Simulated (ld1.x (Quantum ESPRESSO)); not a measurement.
# Cutoff test, Zr (Z = 40), TM

| Quantity | Value |
| --- | --- |
| Element | zirconium |
| Generator | ld1.x (Quantum ESPRESSO) 7.5 |
| Type | norm-conserving Troullier–Martins (Kleinman–Bylander form) |
| Functional | PBEsol |
| Relativity | scalar-relativistic |
| Frozen core | [Kr] |
| Valence charge | 4 |
| Reference configuration | 4d2 5s2 5p0 |
| Partial waves | 5s (bound): rc 2.40 bohr; 5p (bound, empty): rc 3.25 bohr; 4d (bound): rc 1.90 bohr |
| Local potential | all-electron potential smoothed inside 1.60 bohr (lloc = -1) |
| Core correction | Bessel-smoothed model core inside 1.00 bohr |

The pseudo-atom Hamiltonian at the reference potential is diagonalised in spherical Bessel functions j_l(qr) that vanish at 20 bohr, with q² up to the cutoff. All-electron valence levels (Ry): 5s -0.3281, 5p -0.1068, 4d -0.2654.

How do the lowest levels (Ry) of each channel move with the cutoff, and are there ghosts?

```
cutoff (Ry)     s #1     s #2     p #1     p #2     d #1    f #1    f #2  Σ f·Δε (mRy)
          8  -3.1730  -0.3170  -0.1080  -0.0306  -0.0837  0.1024  0.2171         385.6
         10  -4.0432  -0.3240  -0.5664  -0.1067  -0.1258  0.1024  0.2171         287.6
         12  -4.6520  -0.3265  -1.0070  -0.1067  -0.1659  0.1024  0.2170         202.3
         15  -5.0406  -0.3271  -1.4688  -0.1068  -0.1996  0.1024  0.2170         133.8
         18  -5.3498  -0.3272  -1.6749  -0.1068  -0.2347  0.1024  0.2170          63.4
         21  -5.4541  -0.3275  -1.8245  -0.1068  -0.2487  0.1024  0.2170          34.9
         30  -5.5790  -0.3279  -2.0486  -0.1068  -0.2630  0.1024  0.2170           5.3
         35  -5.6148  -0.3280  -2.0832  -0.1068  -0.2649  0.1024  0.2170           1.4
         40  -5.6332  -0.3281  -2.0936  -0.1068  -0.2653  0.1024  0.2170           0.3
         45  -5.6384  -0.3281  -2.1007  -0.1068  -0.2654  0.1024  0.2170           0.2
         50  -5.6408  -0.3281  -2.1027  -0.1068  -0.2654  0.1024  0.2170           0.2
        400  -5.6413  -0.3281  -2.1046  -0.1068  -0.2654  0.1024  0.2170           0.0
```

Result: ghost states, extra bound levels that the all-electron valence spectrum of the same l lacks: s at -76.8 eV, p at -28.6 eV (a true bound ghost makes a file unfit for plane-wave use); 10 mRy is reached at 30 Ry and 1 mRy at 40 Ry.

1 of 7 tests not solved or not reliable.

Timing: the calculation behind this took 1.9 s (wall time) on one thread (processor not recorded).
